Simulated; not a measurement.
Reaction (formal exchange of groups at a Mg–C bond): `C[O][Mg][CH3]` + `NC(O)(F)C=S` → `C[O][Mg][F]` + `CC(N)(O)C=S`

Computed with an electronic-structure code on PBE0-D4/def2-TZVP structures; ΔE is electronic, products minus reactants. CCSD(T)/CBS adds triple-zeta CCSD(T) − MP2 to the extrapolated MP2 energy (def2 sets, frozen cores). Functionals use def2-TZVPP. For Mg outer-core shells are correlated without core-valence functions, which leaves a few kJ/mol of doubt a bond. Each species was taken in one conformer, which may not be the lowest.

```
         level  ΔE (kJ/mol)
        r2SCAN       -198.7
MP2/def2-TZVPP       -219.5
```

Question: What does CCSD(T)/CBS give? (Estimate.)

Answer: the program gave: -210.0 kJ/mol. The listed levels differ from it by 11.3, -9.5 kJ/mol.

Largest T1 diagnostic among the species: 0.014.

The D4 term adds −7.8 kJ/mol with B3LYP and −4.2 kJ/mol with PBE0; it sums over pairs of atoms, weighted by their polarisabilities, and B3LYP, whose exchange is more repulsive, gets the larger term. From PBE to PBE0 (25 % exact exchange), in def2-TZVPP and without D4, ΔE moves by −5.8 kJ/mol.

B3LYP here is the variant with VWN-RPA as its local correlation; programs differ in this.

CCSD(T)/CBS has its own doubt, a few kJ/mol and more with outer-core shells, so smaller differences from it don't rank the levels.

Wall-clock times of runs on species here: CCSD(T)/def2-TZVPP single point (4 runs), 6 s to 4.3 min each. They ran on 2 to 4 threads of AMD EPYC 7R13 or Arm Neoverse V1 (where recorded), plus one NVIDIA H100 GPU for one of the runs. Some shared hosts and GPUs; development build.
